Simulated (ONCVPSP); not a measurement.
Debugging a pseudopotential input (Zr, ONCVPSP 4.0.1)

Command:

```bash
oncvpsp.x < Zr.dat > Zr.out
```

Input:

```
# ATOM AND REFERENCE CONFIGURATION
# atsym  z   nc   nv     iexc    psfile
  Zr 40.00    7    3        4      upf
#
#   n    l    f
    1    0    2.00
    2    0    2.00
    2    1    6.00
    3    0    2.00
    3    1    6.00
    3    2   10.00
    4    0    2.00
    4    1    6.00
    4    2    2.00
    5    0    2.00
#
# PSEUDOPOTENTIAL AND OPTIMIZATION
# lmax
    2
#
#   l,   rc,      ep,       ncon, nbas, qcut
    0    2.55    0.00    4    7    2.10
    1    1.50    0.00    4    7    5.80
    2    1.90    0.00    4    8    4.70
#
# LOCAL POTENTIAL
# lloc, lpopt,  rc(5),   dvloc0
    4    2    1.45    4.00
#
# VANDERBILT-KLEINMAN-BYLANDER PROJECTORs
# l, nproj, debl
    0    2    1.40
    1    3    1.00
    2    1    3.50
#
# MODEL CORE CHARGE
# icmod, fcfact, rcfact
    1    0.30    0.00
#
# LOG DERIVATIVE ANALYSIS
# epsh1, epsh2, depsh
    5.00   -3.00    0.02
#
# OUTPUT GRID
# rlmax, drl
    6.00    0.01
#
# TEST CONFIGURATIONS
# ncnf
    4
# nvcnf
#   n    l    f
    3
    4    1    6.00
    4    2    2.00
    5    0    1.00
#
    3
    4    1    6.00
    4    2    2.00
    5    0    0.00
#
    3
    4    1    6.00
    4    2    1.00
    5    0    0.00
#
    3
    4    1    6.00
    4    2    2.00
    5    0    1.50
#
```

This is an input that runs to its end, with one change: epsh1 and epsh2 swapped. The unchanged file is no sound one. Note: no bound ghost flagged; GHOST(+) flagged for s at 46.5 eV, s at 177.5 eV.

How does the run end?

The program refuses the input: "test_data: must have epsh2 > epsh1".

```
ONCVPSP  (Optimized Norm-Conservinng Vanderbilt PSeudopotential)
scalar-relativistic version 4.0.1

test_data: must have epsh2 > epsh1
ERROR: test_data found   1 ERROR; stopping
```
